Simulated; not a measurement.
Born–Oppenheimer molecular dynamics of CH$_{2}$BSSi (6 atoms, charge 0, multiplicity 2). It starts at the highest image of a converged band. Of that band: The profile has 2 maxima (images 3, 5) with wells between them (image 4): this band takes more than one step, which may be the mechanism or a detour left from its start path. Neighbouring images differ by up to 1.4 eV, so the band resolves the path poorly. A vibrational analysis at the climbing image gives one clearly imaginary mode, 1091i cm⁻¹: a first-order saddle point.

Method: UKS LDA/def2-SVP.

```json
{
 "ensemble": "NVE (velocity Verlet)",
 "time step": "0.5 fs",
 "steps asked": "200",
 "starting velocities drawn for": "100 K",
 "seed": "7602"
}
```

First frame:

```xyz
6
Properties=species:S:1:pos:R:3
Si 0.297 1.595 -0.069
C -0.066 -0.084 -0.258
B 0.045 -1.523 -0.347
S 0.118 -3.155 -0.450
H -0.950 2.471 -0.066
H 0.556 0.696 1.190
```

(1) How far do the bonds stretch over the last three quarters of this one trajectory? (Pairs bonded in most of those frames.)

Answers

(1) 
```tsv
bond	mean (Å)	spread (Å)	shortest	longest
Si1–C2	1.769	0.044	1.69	1.85
Si1–H5	1.548	0.034	1.47	1.62
C2–B3	1.477	0.040	1.40	1.56
C2–H6	1.191	0.112	1.01	1.37
B3–S4	1.642	0.035	1.59	1.72
```

Mean temperature of the second half: 1672 K. The conserved energy stayed within 0.93 meV per atom of its start (net change -0.28 meV per atom), so the integration is sound. The kinetic energy rose, since the run started high on the potential surface and went downhill. A run of 0.1 ps of so small a system gives no equilibrium averages.

The run took 110 s on 2 threads of Intel(R) Xeon(R) Platinum 8488C (Sapphire Rapids) (shared host), peak memory 0.16 GiB.
